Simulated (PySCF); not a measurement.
Screening by computed properties: pick the candidate that meets the target.

Species are written as SMILES; each is one conformer at its optimised geometry, gas phase, non-relativistic unless stated. Electronic properties by PySCF.

The conformers computed, where there is a choice (atom-mapped SMILES and torsion angles):
- `[F:1]/[CH:2]=[C:3](\[F:4])[C:5]([F:6])([F:7])[F:8]`: C2–C3–C5–F6 119°
- `[CH3:1][Se:2][C@@H:3]1[CH2:4][C@@H:5]1[CH3:6]`: C1–Se2–C3–C4 -68°

**Question.** Wanted: lowest singlet excitation below 4.7 eV (TDDFT PBE0/def2-SVPD) and HOMO–LUMO gap below 6.4 eV (PBE0/def2-SVPD), at PBE0-D3(BJ)/def2-SVP geometries. Which candidate meets both?
A. `Cc1cc(C)cc(F)c1`
B. `F/C=C(\F)C(F)(F)F`
C. `C[Se][C@@H]1C[C@@H]1C`
D. `FB(CC)CC`
E. `C1CC[Se]CC1`

**Answer.** E. Computed values:
```
              species  lowest singlet excitation  HOMO–LUMO gap
          C1CC[Se]CC1                    4.59 eV        6.12 eV
C[Se][C@@H]1C[C@@H]1C                    4.78 eV        6.23 eV
      Cc1cc(C)cc(F)c1                    5.25 eV        6.57 eV
             FB(CC)CC                    6.11 eV        7.88 eV
    F/C=C(\F)C(F)(F)F                    7.00 eV        7.69 eV
```

Time and hardware: 5 timed runs behind this (TDDFT PBE0/def2-SVPD; inputs of 9 to 18 atoms) needed 44 s to 2.1 min of wall time each (median 67 s), on one thread of Arm Neoverse N1 or Arm Neoverse V1 (where recorded). Some hosts were shared with other jobs.
